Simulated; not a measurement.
An input meant for Ga4O9H6⁺ (charge 1, doublet).

```yaml
crystal:
  periodic: [false, false, false]
  atoms:
    - {symbol: Ga, position_ang: [-0.061260, 1.685623, 0.077951]}
    - {symbol: Ga, position_ang: [-0.420270, -1.318893, -0.716837]}
    - {symbol: Ga, position_ang: [-2.574464, -0.145059, 0.784472]}
    - {symbol: Ga, position_ang: [2.092406, -0.604499, -0.738895]}
    - {symbol: O, position_ang: [-2.264843, -1.073140, -1.012529]}
    - {symbol: O, position_ang: [1.023500, 0.675571, 1.521305]}
    - {symbol: O, position_ang: [2.267705, 0.090454, 1.022474]}
    - {symbol: O, position_ang: [-1.759798, 1.420914, 0.645754]}
    - {symbol: O, position_ang: [-0.985374, -1.257977, 1.182317]}
    - {symbol: O, position_ang: [0.393193, 0.336686, -1.108028]}
    - {symbol: O, position_ang: [1.105053, -2.206243, -0.873785]}
    - {symbol: O, position_ang: [0.623176, 3.299523, -0.187298]}
    - {symbol: O, position_ang: [3.602039, -0.387847, -1.652552]}
    - {symbol: H, position_ang: [0.477364, -0.103720, 1.775044]}
    - {symbol: H, position_ang: [0.217940, 3.969345, 0.378096]}
    - {symbol: H, position_ang: [-1.028675, -2.113558, 1.635804]}
    - {symbol: H, position_ang: [-3.912703, -0.567392, 1.407621]}
    - {symbol: H, position_ang: [3.719442, -1.084816, -2.311154]}
    - {symbol: H, position_ang: [-2.514422, -0.614963, -1.829791]}
basis:
  gaussian: {orbitals: def2-mTZVP}
total_charge: 1
magnetization: {spin_polarized: true, initial_magnetization: 1}
hamiltonian: {xc: {name: HF}}
correlation: {active_space: {window: {electrons: 6, orbitals: 2}}}
output: {forces: true}
```

```sh
$ dft run in.yaml --threads 4 --pin off --events-out ev --progress --plain --max-ram 6963MiB
```

Output, abridged:

```
Error: invalid value for `correlation.active_space`: it starts from restricted Hartree–Fock orbitals; set hamiltonian.xc: hf without magnetization.spin_polarized
```

The calculation behind this (19 atoms in its input) lasted 0.05 s of wall time on 4 threads of Arm Neoverse V1. The host was shared, and the program was a development build.
